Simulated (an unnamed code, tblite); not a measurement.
Removing and adding an electron: `COC1OC(OC2OC(C)c3ccccc32)c2ccccc21`. The state is a singlet with charge 0. Geometry: r2SCAN-D4/def2-SVP. The unnamed code, gas phase; energy differences of separate SCF runs; the oxidised species was run as a doublet alone; the reduced species was run as a doublet alone.

The xTB rows come from tblite. Single mean-field runs in def2-TZVP are fitted with def2-universal-jkfit. HOMO above LUMO, or a gap near zero within one spin, warns that the state may not be the lowest or that an electron is smeared out.

(1) Estimate orbital energies and vertical ionisation energies and electron affinities at: GFN1-xTB; GFN2-xTB; PBE-D4/def2-TZVP; PBE0-D4/def2-TZVP; ωB97M-V/def2-TZVP.

Answers

(1) 
```json
{"level": "GFN1-xTB", "−HOMO (eV)": "11.65", "vertical IE (eV)": "13.60", "−LUMO (eV)": "7.32", "vertical EA (eV)": "5.34", "HOMO–LUMO gap (eV)": "4.33", "IE − EA (eV)": "8.26", "remarks": "–"}
{"level": "GFN2-xTB", "−HOMO (eV)": "10.78", "vertical IE (eV)": "12.73", "−LUMO (eV)": "6.55", "vertical EA (eV)": "4.51", "HOMO–LUMO gap (eV)": "4.23", "IE − EA (eV)": "8.21", "remarks": "–"}
{"level": "PBE-D4/def2-TZVP", "−HOMO (eV)": "6.00", "vertical IE (eV)": "–", "−LUMO (eV)": "1.48", "vertical EA (eV)": "-0.26", "HOMO–LUMO gap (eV)": "4.52", "IE − EA (eV)": "–", "remarks": "HOMO above zero (-1 doublet), gap within one spin near zero (-1 doublet)"}
{"level": "PBE0-D4/def2-TZVP", "−HOMO (eV)": "7.07", "vertical IE (eV)": "8.41", "−LUMO (eV)": "0.57", "vertical EA (eV)": "-0.61", "HOMO–LUMO gap (eV)": "6.50", "IE − EA (eV)": "9.02", "remarks": "HOMO above zero (-1 doublet)"}
{"level": "ωB97M-V/def2-TZVP", "−HOMO (eV)": "9.16", "vertical IE (eV)": "8.83", "−LUMO (eV)": "-1.41", "vertical EA (eV)": "-1.18", "HOMO–LUMO gap (eV)": "10.57", "IE − EA (eV)": "10.01", "remarks": "HOMO above zero (-1 doublet)"}
```

Run but left out: PBE-D4/def2-TZVP (charge +1 doublet: an occupied level 0.03 eV above an empty one).   A HOMO above zero means that the electron is unbound at that level or that self-interaction error raises the level; the energy of removing that electron tells which. Raw xTB energy differences between charge states are shifted by several eV; the methods need an empirical correction for them. Sets without diffuse functions give affinities that are too small. A negative affinity means that the extra electron isn't bound; its size then hangs on the basis.

Wall times with 40 atoms in the input: PBE0-D4/def2-TZVP single point in the unnamed code (3 runs), 5.5 to 26 s each on one NVIDIA H100 GPU, with 2 threads; PBE-D4/def2-TZVP single point in the unnamed code (2 runs), 7.5 to 17 s each on one NVIDIA H100 GPU, with 2 threads; wB97M-V/def2-TZVP single point in the unnamed code (3 runs), 16 to 51 s each on one NVIDIA H100 GPU, with 2 threads. They ran on 2 threads of AMD EPYC 7R13, plus one NVIDIA H100 GPU. The hosts and some GPUs were shared, and the unnamed code was a development build.
